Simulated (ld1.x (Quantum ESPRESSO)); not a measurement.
Plane-wave convergence, PAW potential for Au (Z = 79)

Au (Z = 79), PAW, made with ld1.x (Quantum ESPRESSO) 7.5 (PBE, scalar-relativistic). Core [Xe] 4f14, reference 5d10 6s0.75 6p0.25. Waves: 6s (bound): rcut 1.85, rcutus 2.60 bohr; 6s channel at 0.05 Ry: rcut 1.85, rcutus 2.60 bohr; 6p (bound): rcut 2.20, rcutus 2.65 bohr; 6p channel at 2.9 Ry: rcut 2.20, rcutus 2.65 bohr; 5d (bound): rcut 1.45, rcutus 1.70 bohr; 5d channel at 0.05 Ry: rcut 1.45, rcutus 1.70 bohr. Local part: all-electron potential smoothed inside 2.55 bohr (lloc = -2). Core correction: Bessel-smoothed model core inside 1.60 bohr. Augmentation charge: PSQ, inside the norm-conserving radii.

The pseudo-atom Hamiltonian at the reference potential is diagonalised in spherical Bessel functions j_l(qr) that vanish at 20 bohr, with q² up to the cutoff. All-electron valence levels (Ry): 6s -0.4572, 6p -0.0821, 5d -0.5496.

Q: How do the lowest levels (Ry) of each channel move with the cutoff, and are there ghosts?

A:

```tsv
cutoff (Ry)	s #1	p #1	d #1	f #1	Σ f·Δε (mRy)
8	-0.4573	-0.0821	0.0256	0.0917	5753.2
15	-0.4573	-0.0821	-0.2297	0.0917	3199.8
25	-0.4574	-0.0821	-0.5088	0.0917	408.9
45	-0.4574	-0.0821	-0.5491	0.0917	6.0
60	-0.4574	-0.0821	-0.5495	0.0917	1.1
90	-0.4574	-0.0821	-0.5496	0.0917	0.3
400	-0.4574	-0.0821	-0.5497	0.0917	0.0
```

Result: no extra level below or beside the all-electron valence levels (s, p, d, f tested); 10 mRy is reached at 40 Ry and 1 mRy at 70 Ry.

Timing: the run behind this took 3.1 s (wall time) on one thread (processor not recorded).
